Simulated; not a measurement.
Consider the formal exchange of groups at the Si–C bond: `CC(C)(C)C[SiH3]` + `BBN` → `BB(N)[SiH3]` + `CC(C)(C)C`.

Calculated with an electronic-structure code (gas phase, PBE0-D4/def2-TZVP geometries, no zero-point term in ΔE). CBS: MP2 limit from def2 TZ/QZ plus the TZ coupled-cluster correction, frozen cores. Functionals use def2-TZVPP. B3LYP here is the variant with VWN-RPA as its local correlation; programs differ in this. HSE06 is defined as in plane-wave codes. Each species was taken in one conformer, which may not be the lowest.

```tsv
level	ΔE (kcal/mol)	difference from CCSD(T)/CBS
PBE-D4	-4.1	-3.2
revPBE-D4	-3.5	-2.6
BLYP-D4	-2.4	-1.5
r2SCAN-D4	-2.9	-2.0
r2SCANh-D4	-2.5	-1.6
r2SCAN0-D4	-2.0	-1.1
HSE06-D4	-2.9	-2.0
BHLYP-D4	-0.4	0.5
CAM-B3LYP-D4	-0.8	0.1
ωB97X-V	-0.9	0.0
ωB97M-V	-0.3	0.6
PBE-QIDH	-1.6	-0.7
PBE	-5.0	-4.1
revPBE	-5.7	-4.8
BLYP	-4.2	-3.3
r2SCAN	-3.2	-2.3
PBE0	-3.7	-2.8
B3LYP	-3.1	-2.2
r2SCANh	-2.9	-2.0
r2SCAN0	-2.4	-1.5
HSE06	-3.7	-2.8
BHLYP	-1.5	-0.6
CAM-B3LYP	-1.7	-0.8
LC-ωPBE	-1.9	-1.0
RPA@PBE/def2-TZVPP	-1.0	-0.1
HF/def2-SVP	-0.8	0.1
MP2/def2-SVP	-1.1	-0.2
CCSD/def2-SVP	-2.1	-1.2
CCSD(T)/def2-SVP	-2.3	-1.4
HF/def2-TZVPP	-0.1	0.8
MP2/def2-TZVPP	0.1	1.0
SCS-MP2/def2-TZVPP	0.1	1.0
CCSD/def2-TZVPP	-0.9	0.0
CCSD(T)/def2-TZVPP	-1.1	-0.2
HF/def2-QZVPP	0.0	0.9
MP2/def2-QZVPP	0.3	1.2
SCS-MP2/def2-QZVPP	0.3	1.2
HF/CBS(def2)	0.0	0.9
MP2/CBS(def2)	0.4	1.3
CCSD/CBS(def2)	-0.7	0.2
CCSD(T)/CBS	-0.9	0
```

Largest T1 diagnostic among the species: 0.014.

Leaving LDA and LC-ωPBE aside and taking each functional with its dispersion term where it has one, the values spread over 3.8 kcal/mol, from PBE-D4 to ωB97M-V. LDA lies +1.2 kcal/mol from PBE without D4. From PBE to PBE0 (25 % exact exchange), in def2-TZVPP and without D4, ΔE moves by +1.3 kcal/mol.

CCSD(T)/CBS has its own doubt, a few kJ/mol and more with outer-core shells, so smaller differences from it don't rank the levels.

Wall-clock times of runs on species here (8 to 20 atoms): revPBE-D4/def2-TZVPP single point (4 runs), 1.5 to 15 s each on 2 threads, plus one NVIDIA H100 GPU for 2 of the runs; PBE0-D4/def2-TZVP vibrational analysis (2 runs), 49 to 98 s each on 2 threads. They ran on various AMD EPYC, Arm Neoverse and Intel Xeon processors. The hosts and some GPUs were shared with other jobs. The program was a development build.
